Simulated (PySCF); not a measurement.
Several molecules and their computed UV-vis stick spectra, shuffled. The calculation used TDDFT wB97X-D/def2-SVPD, vertical, gas phase, core orbitals frozen in the response (PySCF). Geometries: PBE0-D3(BJ)/def2-SVP; one conformer of each isolated species. Triplets are in the Tamm–Dancoff approximation.

A. `C(C(N1CCCC1)=C)=C`
B. `F/C=C\[C@H]1CCCC1=S`
C. `ClC[SiH2]Cl`
D. `CO[SiH3]`

Lowest singlet levels (six at most, fewer where fewer were computed) with oscillator strengths:

1. 474 nm (f 0.000); 240 nm (f 0.053); 219 nm (f 0.192); 198 nm (f 0.010); 191 nm (f 0.009); 187 nm (f 0.123)
2. 173 nm (f 0.001); 157 nm (f 0.014); 151 nm (f 0.047); 147 nm (f 0.035); 141 nm (f 0.021); 139 nm (f 0.017); T1 6.91 eV
3. 181 nm (f 0.038); 171 nm (f 0.003); 161 nm (f 0.008); 161 nm (f 0.007); 153 nm (f 0.010); 149 nm (f 0.008); T1 6.18 eV
4. 273 nm (f 0.084); 225 nm (f 0.037); 195 nm (f 0.010); 191 nm (f 0.143); 190 nm (f 0.277); 187 nm (f 0.161); T1 3.21 eV

Problem. Which spectrum belongs to which structure?

Solution. 1 = B, 2 = D, 3 = C, 4 = A.
- A: S1 at 4.54 eV, HOMO→LUMO (98%); Löwdin shares by element: HOMO carbon 48% or more, nitrogen 29% (atoms not listed hold the other 23%); LUMO carbon 76% or more (atoms not listed hold the other 24%); HOMO -7.15 and LUMO 1.40 eV.
- B: S1 at 2.61 eV, HOMO→LUMO (98%); S1 has the pattern of n→π* at C=S; HOMO -8.27 and LUMO -0.31 eV.
- C: S1 at 6.84 eV, HOMO→LUMO (82%); Löwdin shares by element: HOMO chlorine 65%, carbon 19%, silicon 10%; LUMO chlorine 50%, silicon 21%, carbon 14% (atoms not listed hold the other 15%); HOMO -10.37 and LUMO 1.32 eV; point group Cs.
- D: S1 at 7.17 eV, HOMO→LUMO (92%); Löwdin shares by element: HOMO oxygen 52%, silicon 12%, carbon 11%, hydrogen 7% or more (atoms not listed hold the other 18%); LUMO silicon 36%, carbon 15%, oxygen 11%, hydrogen 10% or more (atoms not listed hold the other 28%); HOMO -10.08 and LUMO 1.95 eV; point group Cs.

Timing: 4 timed runs behind this (TDDFT wB97X-D/def2-SVPD; inputs of 8 to 22 atoms) took 8.3 s to 10 min of wall time each, on one thread (processor not recorded).
